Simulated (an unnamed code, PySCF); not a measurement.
Reaction 2 R1 → P1 + P2, each structure at its B3LYP-D3(BJ)/def2-TZVP stationary point, reached from a drawn start (curvature not checked).
P1: Br4MoO (SMILES [O]=[Mo]([Br])([Br])([Br])[Br]), charge 0, multiplicity 1.
R1, Br3MoO (SMILES [O]=[Mo]([Br])([Br])[Br]) (charge 0, multiplicity 2):
```xyz
5

Mo     0.0277     0.1671     0.1648
O      1.1389     1.0298     1.0436
Br     1.3627    -1.2616    -1.2526
Br    -1.2565     1.4692    -1.4084
Br    -1.2728    -1.4045     1.4527
```
P2, Br2MoO (SMILES [O]=[Mo]([Br])[Br]) (charge 0, multiplicity 3):
```xyz
4

Mo     0.19519    -0.00090    -0.00326
O      1.85249    -0.00801    -0.03348
Br    -1.01486     2.10685     0.01188
Br    -1.03271    -2.09794     0.02486
```

```
level                                                  reaction energy (kcal/mol)  cost
-----------------------------------------------------  --------------------------  ----
HF/def2-SVP                                                                 37.97     -
HF/def2-TZVPP                                                               40.56     -
HF/def2-QZVPP                                                               40.51     -
SVWN5/def2-TZVPP                                                            29.58  ×0.6
PBE/def2-TZVPP                                                              29.84    ×1
PBE-D3(BJ)/def2-TZVPP                                                       29.41    ×1
PBE-D4/def2-TZVPP                                                           29.75    ×1
BLYP/def2-TZVPP                                                             31.96    ×1
BLYP-D3(BJ)/def2-TZVPP                                                      30.83    ×1
revPBE/def2-TZVPP                                                           29.92  ×0.9
revPBE-D3(BJ)/def2-TZVPP                                                    28.89  ×0.9
revPBE-D4/def2-TZVPP                                                        29.34  ×0.9
r2SCAN/def2-TZVPP                                                           30.79    ×2
r2SCAN-D3(BJ)/def2-TZVPP                                                    30.67    ×2
r2SCAN-D4/def2-TZVPP                                                        30.76    ×2
B97M-V/def2-TZVPP                                                           33.27    ×3
B3LYP-D4/def2-TZVPP                                                         34.62    ×2
PBE0/def2-TZVPP                                                             33.22    ×2
PBE0-D3(BJ)/def2-TZVPP                                                      32.84    ×2
PBE0-D4/def2-TZVPP                                                          33.18    ×2
BHLYP/def2-TZVPP                                                            38.88    ×2
BHLYP-D3(BJ)/def2-TZVPP                                                     37.80    ×2
M06-2X/def2-TZVPP                                                           32.10     -
CAM-B3LYP/def2-TZVPP                                                        37.21    ×2
CAM-B3LYP-D4/def2-TZVPP                                                     37.18    ×2
wB97X-V/def2-TZVPP                                                          38.05    ×4
wB97M-V/def2-TZVPP                                                          35.44    ×5
B2PLYP/def2-TZVPP                                                           32.70    ×2
B2PLYP-D3(BJ)/def2-TZVPP                                                    32.13    ×2
B2PLYP-D4/def2-TZVPP                                                        32.67    ×2
MP2/def2-SVP                                                                17.26     -
MP2/def2-QZVPP                                                              29.93   ×10
MP2/CBS(def2-TZVPP, def2-QZVPP)                                             29.44     -
SCS-MP2/def2-SVP                                                            21.57     -
SCS-MP2/def2-TZVPP                                                          36.67     -
SCS-MP2/def2-QZVPP                                                          36.49     -
CCSD/def2-SVP                                                               34.37     -
CCSD/def2-TZVPP                                                             36.68     -
CCSD(T)/def2-TZVPP                                                          34.60   ×30
MP2/CBS(def2-TZVPP, def2-QZVPP) + ΔCCSD(T)/def2-TZVPP                       33.38   ×40
```

P less R. No zero-point or thermal terms; singlets are restricted closed shells; open shells are unrestricted; no spin–orbit coupling. The spin states of the d-block species are the ones drawn and need not be the lowest.

Cores are frozen in the correlated methods. In cc and def2 sets filled d and f shells under p-block atoms count as core. CBS(a, b) extrapolates the correlation energy as X⁻³ and adds the Hartree–Fock energy of set b.

Doubts at one or more of the structures used: a spin-contaminated determinant (HF/def2-SVP, HF/def2-TZVPP, HF/def2-QZVPP, MP2/def2-SVP, MP2/def2-QZVPP, MP2/CBS(def2-TZVPP, def2-QZVPP), SCS-MP2/def2-SVP, SCS-MP2/def2-TZVPP, SCS-MP2/def2-QZVPP, CCSD/def2-SVP, CCSD/def2-TZVPP, CCSD(T)/def2-TZVPP, MP2/CBS(def2-TZVPP, def2-QZVPP) + ΔCCSD(T)/def2-TZVPP).

Codes used: unnamed code (Gaussian basis) for Hartree–Fock, density functionals and correlated methods; PySCF for M06-2X and the D3/D4 terms. Each number belongs to the level named beside it. Elements past Kr take the def2 small-core potentials, without spin–orbit coupling.

Costs are rough ratios of core time to PBE/def2-TZVPP (about 50 s over the structures, on one shared machine); a dash marks a level with no comparable run of its own.

The unnamed code is an electronic-structure program.
